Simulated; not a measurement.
Problem. The mean radii <r> (bohr) of the occupied orbitals of an atom or ion are listed with their occupations. All-electron calculation, scalar-relativistic Kohn-Sham, PBE, spin-unpolarised, spherical densities, point nucleus. Program: a radial shooting solver on a logarithmic mesh with Libxc functionals.

| orbital | occ. | <r> |
|---|---|---|
| 1s | 2 | 0.01479 |
| 2s | 2 | 0.06217 |
| 2p | 6 | 0.05718 |
| 3s | 2 | 0.1600 |
| 3p | 6 | 0.1629 |
| 3d | 10 | 0.1477 |
| 4s | 2 | 0.3387 |
| 4p | 6 | 0.3581 |
| 4d | 10 | 0.3643 |
| 4f | 7 | 0.3471 |

Name the element and its charge.

Solution. Z = 87, francium, charge +34: Fr34+ in [Kr] 4d10 4f7. The 1s radius gives Z: for a bare nucleus <r> = (2 gamma + 1)/(2Z) with gamma = sqrt(1 - (Z/c)^2), 0.01463 bohr for Z = 87, and screening makes it slightly larger (0.01479 here). The occupations add up to 53, and the charge is Z minus that.

The calculation behind this took 0.13 s of wall time on one thread (processor not recorded).
